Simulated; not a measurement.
All-electron atom: Rb in [Ar] 3d10 4s2 4p5 5s1 5p1 (not the ground configuration). Calculated with a radial shooting solver on a logarithmic mesh with Libxc functionals: scalar-relativistic Kohn-Sham, PBEsol, spin-polarised, spherical densities, finite nucleus; open shells are filled with parallel spins first (spin-orbit coupling, left out, can overturn this in heavy ions); Fermi nuclear charge, rms radius 4.2036 fm.

Unscreened Slater integrals over Kohn-Sham orbitals (eV). They are taken over the spin-up orbitals. Empty in this configuration: 4d.

| integral | value |
|---|---|
| F0(5p,5p) | 4.4158 |
| F2(5p,5p) | 2.3893 |
| F0(5p,5s) | 4.8991 |
| G1(5p,5s) | 3.0407 |
| F0(5p,4p) | 5.6677 |
| F2(5p,4p) | 1.0732 |
| G0(5p,4p) | 0.22568 |
| G2(5p,4p) | 0.28173 |
| F0(5p,4s) | 5.7260 |
| G1(5p,4s) | 0.33842 |
| F0(5p,4d) | 5.1775 |
| F2(5p,4d) | 2.0305 |
| G1(5p,4d) | 1.7695 |
| G3(5p,4d) | 1.1988 |
| F0(5s,5s) | 5.6651 |
| F0(5s,4p) | 7.1289 |
| G1(5s,4p) | 0.50743 |
| F0(5s,4s) | 7.2249 |
| G0(5s,4s) | 0.29445 |
| F0(5s,4d) | 6.2164 |
| G2(5s,4d) | 2.2774 |
| F0(4p,4p) | 14.838 |
| F2(4p,4p) | 7.7796 |
| F0(4p,4s) | 15.866 |
| G1(4p,4s) | 10.619 |
| F0(4p,4d) | 9.4925 |
| F2(4p,4d) | 3.7767 |
| G1(4p,4d) | 4.1911 |
| G3(4p,4d) | 2.4919 |
| F0(4s,4s) | 17.166 |
| F0(4s,4d) | 9.7578 |
| G2(4s,4d) | 2.5814 |
| F0(4d,4d) | 7.3770 |
| F2(4d,4d) | 3.4440 |
| F4(4d,4d) | 2.1611 |

Derived for the open shells (J is the average intra-shell exchange parameter used in DFT+U). 4p: J = F2/5 = 1.556 eV. 5p: J = F2/5 = 0.4779 eV.

Time and hardware: the run behind this took 0.27 s of wall time on one thread (processor not recorded).
